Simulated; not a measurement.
CH$_{8}$O$_{4}$Si$_{2}$, SMILES `C[SiH](O)O[SiH](O)O`. Charge 0, multiplicity 1.

```xyz
15

C    -0.943   -0.224   -1.865
Si    0.697   -0.601   -1.082
O     1.085   -2.191   -1.181
O     0.644   -0.153    0.494
Si    0.385    1.029    1.578
O    -0.992    1.859    1.299
O     0.253    0.345    3.058
H    -1.748   -0.788   -1.385
H    -0.937   -0.476   -2.929
H    -1.178    0.839   -1.763
H     1.817    0.098   -1.752
H     0.442   -2.833   -0.879
H     1.483    2.008    1.489
H    -1.799    1.515    1.685
H     0.790   -0.428    3.233
```

**Question.** What are the harmonic wavenumbers in cm⁻¹ at PBE0-D4/def2-TZVP (finite differences of forces, unscaled)? (An estimate is asked.)

**Answer.** The program gave: 20, 31, 58, 160, 167, 182, 203, 225, 270, 306, 324, 344, 399, 606, 680, 730, 759, 783, 809, 831, 840, 875, 894, 907, 927, 953, 983, 1114, 1282, 1446, 1447, 2246, 2277, 3046, 3127, 3138, 3922, 3927, 3931.

**Question.** Is this a minimum?

**Answer.** Yes, all 39 modes are real.

**Question.** Give the ideal-gas thermochemistry at 298.15 K and 1 bar (rigid rotor, harmonic oscillator; point group C1, symmetry number 1).

**Answer.** Zero-point energy 270.2 kJ/mol; H(298) − E = 302.6 kJ/mol; entropy 450.3 J/(mol·K), of which translation 170.5, rotation 122.1, vibration 157.7; G(298) − E = 168.3 kJ/mol. Modes under 100 cm⁻¹ are hindered rotations or soft bends, so the harmonic entropy is rough.

**Question.** Rotational constants (cm⁻¹)?

**Answer.** 0.1061, 0.0336, 0.02789.

Wall times of runs on this molecule (15 atoms): PBE0-D4/def2-TZVP relaxation, 25 s; PBE0-D4/def2-TZVP vibrational analysis, 1.8 min. They ran on one NVIDIA H100 GPU, with 3 threads (processor not recorded). Some GPUs were shared, and the program was a development build.
